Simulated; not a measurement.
Task: These are the eigenvalues of the occupied orbitals of an atom or ion with whole-number occupations (eV). Calculated with a radial shooting solver on a logarithmic mesh with Libxc functionals: Dirac Kohn-Sham, PBE, spin-unpolarised, spherical densities, finite nucleus; Fermi nuclear charge, rms radius of each element as measured or else 0.836 A^(1/3) + 0.57 fm.

1s1/2: -139668.7
2s1/2: -27706.61
2p1/2: -26862.40
2p3/2: -21310.57
3s1/2: -7927.013
3p1/2: -7533.409
3p3/2: -6225.408
3d3/2: -5605.501
3d5/2: -5351.620
4s1/2: -2838.310
4p1/2: -2654.773
4p3/2: -2293.913
4d3/2: -2003.541
4d5/2: -1938.069
4f5/2: -1557.251
4f7/2: -1538.665
5s1/2: -1349.123
5p1/2: -1268.322
5p3/2: -1151.429

Which element is it, and in what charge state? The configuration may be excited. Open shells, if any, fill j = l - 1/2 first.

Result: Z = 99, einsteinium, charge +34: Es34+ in [Kr] 4d10 4f14 5s2 5p3. The list shows which subshells hold electrons but not how many an open one holds; the 1s level, -5132.7 hartree, gives Z - s = 101.3 by -(Z - s)^2/2, which with screening and relativity narrows Z to a few neighbours, and the depths of the outer levels then fix element, charge and occupations together.

The calculation behind this took 0.14 s (wall time) on one thread (processor not recorded).
